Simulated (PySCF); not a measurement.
**Nuclear quadrupole coupling in `C=CCc1ccsc1[S-]`**

C7H7S2 (charge -1).
Cartesian coordinates in Å at the GFN2-xTB level; atoms count from 1:
```xyz
16
C7H7S2 angstrom
C      2.6040   -0.7568    0.1352
C      1.6407   -0.0746    0.7307
C      0.7363    0.8988    0.0555
C     -0.6880    0.4273    0.1546
C     -1.1681   -0.7472   -0.4593
C     -2.4825   -0.9913   -0.2314
S     -3.1930    0.2390    0.7686
C     -1.6425    1.1090    0.8837
S     -1.4694    2.5347    1.7537
H      3.2143   -1.4767    0.6591
H      2.8265   -0.6235   -0.9128
H      1.4315   -0.2328    1.7816
H      0.7872    1.8675    0.5634
H      1.0307    1.0279   -0.9922
H     -0.5396   -1.3911   -1.0567
H     -3.0957   -1.8011   -0.5775
```

Field gradients from the PBE0/pcSseg-1 density (PySCF, non-relativistic), principal values in atomic units, ordered |Vxx| ≤ |Vyy| ≤ |Vzz|:

```
atom      Vxx      Vyy     Vzz
  S7  -0.1527  -1.7453  1.8980
  S9  -0.7109  -1.6119  2.3229
```

Problem. Find the asymmetry η = (Vxx − Vyy)/Vzz and the couplings χ = eQV/h (234.96 MHz × Q in barn × V in au), with Q(33S) = −0.0678 b.

Solution. 
```csv
atom,environment,nucleus,η,χzz (MHz),χxx (MHz),χyy (MHz)
S7,thiophene-type sulfur,33S,0.84,-30.24,2.43,27.80
S9,thiolate sulfur,33S,0.39,-37.00,11.33,25.68
```

The tensor is traceless: Vxx + Vyy + Vzz = 0.

Problem. What is Vzz at S9 in SI units (1 au = 9.71736 × 10²¹ V/m²)?

Solution. 2.3229 au = 22.572 × 10²¹ V/m².

Problem. And the gradient at the other heavy atoms, for which no coupling is worked out here?

Solution. 
```tsv
atom	environment	Vzz (au)	η
C1	terminal =CH2 carbon	0.184	0.92
C2	alkene CH carbon	0.415	0.36
C3	benzylic-type carbon	-0.108	0.54
C4	substituted aromatic carbon	-0.070	0.28
C5	aromatic CH carbon	0.229	0.41
C6	aromatic CH next to a ring sulfur	0.205	0.61
C8	substituted aromatic carbon	-0.302	0.10
```

Were the hydrogens deuterons (Q(2H) = 0.00286 b), χzz would run from 193 kHz (H13) to 240 kHz (H16).

One conformer (not necessarily the lowest) at the GFN2-xTB geometry, without solvent, vibrations or thermal averaging. The pcSseg-1 basis has no diffuse functions, a weakness for an anion. GFN2-xTB bond lengths can be off by several hundredths of an ångström, more for odd bonds, and the gradients follow them. The basis is small and wasn't made for field gradients, so the couplings can be 20 % off.

The run behind these numbers computed NMR shieldings as well. Time: 2.5 min wall, 2.0 min CPU (with the writing of density and orbital grids); peak memory 0.91 GiB. Hardware: an Intel Xeon at 2.50 GHz with one thread, shared host with 64 logical CPUs at a one-minute load of 55.
